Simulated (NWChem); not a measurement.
```json
[
 {"": "A", "SMILES": "[CH3][BiH2]", "formula": "CH5Bi", "geometry optimised at": "PBE-D3(BJ)/def2-SVP"},
 {"": "B", "SMILES": "[OH][Cd][SiH3]", "formula": "CdSiH4O", "geometry optimised at": "PBE0/def2-SVP"},
 {"": "C", "SMILES": "[OH][InH][Cl]", "formula": "InH2OCl", "geometry optimised at": "PBE0/def2-SVP"},
 {"": "D", "SMILES": "OB1COC1", "formula": "C2H5BO2", "geometry optimised at": "PBE0/def2-SVP"}
]
```

Task: Rank by dipole moment, lowest first, as NWChem gives it at SCAN/def2-SVP; def2 core potentials past Kr. Flexible species stand in one conformer each, which need not be the lowest.

Result: A (0.87 D), B (1.50 D), D (2.82 D), C (3.74 D)
